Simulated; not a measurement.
Input file:

```yaml
crystal:
  periodic: [false, false, false]
  atoms:
    - { symbol: Ti, position_ang: [0.0, 0.0, 0.0] }
    - { symbol: "N", position_ang: [0.0, 0.0, 2.41] }
    - { symbol: H, position_ang: [-0.877, -0.2713, 2.94] }
    - { symbol: H, position_ang: [0.877, 0.2713, 2.94] }
    - { symbol: "N", position_ang: [1.9426, 0.0, -0.686] }
    - { symbol: H, position_ang: [2.4408, -0.918, -0.8667] }
    - { symbol: H, position_ang: [2.4438, 0.918, -0.8582] }
    - { symbol: "N", position_ang: [-0.9703, 1.681, -0.686] }
    - { symbol: H, position_ang: [-1.9904, 1.6258, -0.9687] }
    - { symbol: H, position_ang: [-0.4498, 2.6017, -0.7565] }
    - { symbol: "N", position_ang: [-0.9703, -1.681, -0.686] }
    - { symbol: H, position_ang: [-1.5052, -2.2973, -0.0095] }
    - { symbol: H, position_ang: [-0.9349, -1.9302, -1.7156] }
    - { symbol: Br, position_ang: [1.0605, -2.488, 0.8987] }
    - { symbol: H, position_ang: [0.5227, -1.2264, 2.1801] }
basis:
  gaussian: { orbitals: def2-SVP }
hamiltonian:
  xc: pbe
relax:
  f_tol: 0.15
  max_steps: 25
  restrain:
    - { distance: [0, 13], at: 2.55, k: 30.0 }
    - { distance: [14, 1], at: 1.06, k: 30.0 }
    - { distance: [0, 1], at: 3.26, k: 30.0 }
    - { distance: [14, 13], at: 2.75, k: 30.0 }
output:
  orbitals: {}
```

Launched with:

```bash
$ dft run input.yaml --threads 4 --pin off --max-ram 5120MiB --backend cpu --events-out ev --progress --plain --runs-dir out
```

Hardware: 4 threads of Arm Neoverse V2, on a shared host.

Task: Roughly how long does this run take, and how much memory?

Result: 70 s, with a peak of 0.29 GiB, for 25 ionic steps.
